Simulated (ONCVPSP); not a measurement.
I (Z = 53): ONCV pseudisation with PW91, scalar-relativistic reference atom.

Input for ONCVPSP 4.0.1:

```
# ATOM AND REFERENCE CONFIGURATION
# atsym  z   nc   nv     iexc    psfile
  I 53.00    9    2  -109134      upf
#
#   n    l    f
    1    0    2.00
    2    0    2.00
    2    1    6.00
    3    0    2.00
    3    1    6.00
    3    2   10.00
    4    0    2.00
    4    1    6.00
    4    2   10.00
    5    0    2.00
    5    1    4.50
#
# PSEUDOPOTENTIAL AND OPTIMIZATION
# lmax
    2
#
#   l,   rc,      ep,       ncon, nbas, qcut
    0    1.45    0.00    4    7    4.00
    1    2.00    0.00    3    6    4.60
    2    1.60    0.09    4    8    5.40
#
# LOCAL POTENTIAL
# lloc, lpopt,  rc(5),   dvloc0
    4    5    1.30    2.00
#
# VANDERBILT-KLEINMAN-BYLANDER PROJECTORs
# l, nproj, debl
    0    1    3.30
    1    2    3.60
    2    2    1.30
#
# MODEL CORE CHARGE
# icmod, fcfact, rcfact
    1    0.40    0.00
#
# LOG DERIVATIVE ANALYSIS
# epsh1, epsh2, depsh
   -2.00    5.00    0.02
#
# OUTPUT GRID
# rlmax, drl
    6.00    0.01
#
# TEST CONFIGURATIONS
# ncnf
    4
# nvcnf
#   n    l    f
    2
    5    0    2.00
    5    1    5.00
#
    2
    5    0    2.00
    5    1    4.00
#
    2
    5    0    2.00
    5    1    3.00
#
    2
    5    0    1.00
    5    1    6.00
#
```

Command:

```bash
oncvpsp.x < I.dat > I.out
```

Resulting log (shortened: citation, most of the input echo, consistency checks and plot data are left out):

```
[... start of the log left out ...]
         0.00010     0.00272       11.14
         0.00001     0.00027       26.76

Calculating optimized projector #   2

 for l=   1

    Fraction of norm inside rc  0.119942
    Optimizing pswf for qcut=   4.61 a_B^-1,  ecut=  10.61 Ha
    Residual kinetic energy error=  3.44D-03 Ha

    Energy error per electron        Cutoff
         Ha          eV             Ha
         0.01000     0.27211        9.61
         0.00100     0.02721       12.14
         0.00010     0.00272       29.53
         0.00001     0.00027       37.68

   Wellstate for l =  2  n =  5
     eigenvalue =   0.0900
     asymptotic potential =   0.5900
     half-point radius =  5.0773

   Wellstate for l =  2  n =  6
     eigenvalue =   1.3900
     asymptotic potential =   1.8900
     half-point radius =  3.7326

Calculating optimized projector #   1

 for l=   2

    Fraction of norm inside rc  0.045350
    Optimizing pswf for qcut=   5.39 a_B^-1,  ecut=  14.52 Ha

optimize: ERROR ps0norm > uunorm, code will stop
```

The run stopped because the continuity conditions at rc already need more norm inside rc than the all-electron wave has, so norm conservation cannot be met.

The run took about 1.1 s on one core of a shared server CPU.
